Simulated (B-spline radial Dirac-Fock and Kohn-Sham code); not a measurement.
# Atomic americium: differential elastic cross section for electrons at 454 eV

Level of theory: relativistic (Dirac) partial waves in the static field of the Dirac-Fock atom with Furness-McCarthy exchange, without polarisation or absorption potentials; a radial atomic solver.

```tsv
θ (°)	dσ/dΩ (a₀²/sr)	Sherman function
0	243	0.000
0.5	241	0.000
1	235	0.000
2	213	0.000
4	147	-0.001
8	49.7	-0.001
12	18.6	0.005
16	9.59	0.017
24	4.47	0.036
32	1.67	0.019
45	0.372	-0.166
60	1.20	0.072
75	0.130	0.399
90	0.369	-0.268
105	0.487	-0.178
120	0.00564	0.058
135	0.208	0.111
150	0.0271	-0.073
165	0.596	-0.030
180	1.46	0.000
```

The total elastic cross section is 18.4 a₀², the first transport cross section 4.23 a₀² and the second, weighted with (3/2) sin²θ, 5.98 a₀². The mean deflection is ⟨1 − cos θ⟩ = 0.230, and 9.7 % of the collisions scatter beyond 90°.

On this grid of angles the cross section has minima near 45°, 75°, 120°, 150°, from interference among the few low partial waves with large phase shifts.

Values without a named source are computed, but for edge energies of neutral atoms, which are taken from tables.
